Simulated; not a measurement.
All-electron atom: Cm92+ in [He] 2s2.

All-electron calculation, non-relativistic Kohn-Sham, LB94 model potential, spin-polarised, spherical densities, point nucleus; relativity is left out, which matters for an element this heavy. Program: a radial shooting solver on a logarithmic mesh with Libxc functionals.

Energy parts (eV):
| part | energy |
|---|---|
| kinetic | 309347.85 |
| electron-nucleus | -622800.81 |
| Hartree | 6183.62 |
(The LB94 potential has no energy functional, so no total or exchange-correlation energy is given.)

Orbitals (lengths in bohr, moments of r in powers of bohr; r(90%) holds 90 % of the orbital's charge):
| orbital | occ. | eigenvalue (eV) | r(90%) | <r^4> | <r> | <1/r> |
|---|---|---|---|---|---|---|
| 1s | 2 | -122469.7 | 0.0279 | 2.706e-07 | 0.01570 | 95.64 |
| 2s | 2 | -29908.19 | 0.0967 | 0.00003627 | 0.06351 | 23.57 |
| 2p | 0 | -29716.69 | 0.0851 | 0.00002155 | 0.05312 | 23.57 |
| 3s | 0 | -13207.95 | 0.207 | 0.0007870 | 0.1436 | 10.43 |

The highest occupied level is 2s at -29908 eV. Summed over all electrons, <r^2> = 0.01007 bohr^2, which gives a Langevin (diamagnetic) susceptibility term of -0.00798 x 10^-6 cm^3/mol. The electron density at the nucleus is 6.265e+05 e/bohr^3. The density falls to 0.001 e/bohr^3 at r = 0.24 bohr.

The calculation behind this needed 0.08 s (wall time) on one thread (processor not recorded).
